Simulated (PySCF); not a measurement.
# Radial density of Cf⁶⁷⁺ (californium, charge +67)

M06-L, [Ar] 3d10 4s2 4p1, 2P determinant. Calculation: PySCF 2.14, in an even-tempered Gaussian basis (17 s from 11 bohr⁻², ratio 2.5; 14 p from 14 bohr⁻², ratio 2.5; 7 d from 26 bohr⁻², ratio 2.5; 4 f from 67 bohr⁻², ratio 2.7; 4 g from 100 bohr⁻², ratio 2.7); the spin-free X2C one-electron Hamiltonian (Gaussian nucleus).

```
r (bohr)  4πr²ρ (e/bohr)  4πr²(ρα − ρβ)
  0.0162           122.9         0.7977
  0.0273           167.4         1.1847
  0.0459           180.3         0.2127
  0.0772           140.2         1.1274
   0.130           152.5         0.9635
   0.218           39.65         3.2666
   0.367           6.786         2.6038
   0.618         0.05848         0.0193
```

Densities and radii are taken from the X2C orbitals without a picture-change correction, which distorts them close to the nucleus.

Spin-orbit coupling, absent here, splits the open shell strongly.
